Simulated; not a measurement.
Consider the ligand exchange at a Mg–O bond: `[OH][Mg-]1[O]C=CC=[O+]1` + HBr → `[OH][Mg][Br]` + `O=C/C=C\O`.

Gas-phase electronic energies from the program, PBE0-D4/def2-TZVP geometries. CBS: MP2 limit from def2 TZ/QZ plus the TZ coupled-cluster correction, frozen cores. Functionals use def2-TZVPP. B3LYP here is the variant with VWN-RPA as its local correlation; programs differ in this. For Br, Mg outer-core shells are correlated without core-valence functions, which leaves a few kJ/mol of doubt a bond. Scalar relativity is left out up to krypton. One conformer a species, not always the lowest.

Problem. Is it downhill or uphill in electronic energy at CCSD(T)/CBS, and by how much? (An estimate is asked.)

Solution. Computed: Uphill: ΔE = +54.4 kJ/mol.

Problem. What do these levels give: PBE-D4, ωB97M-V, B2PLYP, PBE-QIDH, PBE, r2SCAN, B3LYP, r2SCAN0, RPA@PBE/def2-TZVPP, CCSD(T)/def2-SVP, MP2/def2-QZVPP, SCS-MP2/def2-QZVPP? (An estimate is asked.)

Solution. The calculation gave: PBE-D4 42.9, ωB97M-V 47.3, B2PLYP 49.8, PBE-QIDH 43.3, PBE 39.0, r2SCAN 46.2, B3LYP 49.0, r2SCAN0 45.7, RPA@PBE/def2-TZVPP 63.3, CCSD(T)/def2-SVP 62.2, MP2/def2-QZVPP 50.2, SCS-MP2/def2-QZVPP 54.2 kJ/mol.

Largest T1 diagnostic among the species: 0.018.

From BLYP to BHLYP (50 % exact exchange), in def2-TZVPP and without D4, ΔE moves by +3.9 kJ/mol. Leaving LDA and LC-ωPBE aside and taking each functional with its dispersion term where it has one, the values, not all of them listed here, spread over 13.4 kJ/mol, from PBE-D4 to BHLYP-D4.

Wall-clock times of runs on species here (2 to 11 atoms): PBE-D4/def2-TZVPP single point (4 runs), 0.55 to 3.4 s each; PBE0-D4/def2-TZVPP single point (4 runs), 0.5 to 4 s each; wB97M-V/def2-TZVPP single point (4 runs), 1.5 to 15 s each; PBE0-D4/def2-TZVP vibrational analysis (4 runs), 3.5 s to 3.9 min each. They ran on 2 to 4 threads of AMD EPYC 7R13 or Arm Neoverse V1 (where recorded). Some hosts were shared, and the program was a development build.
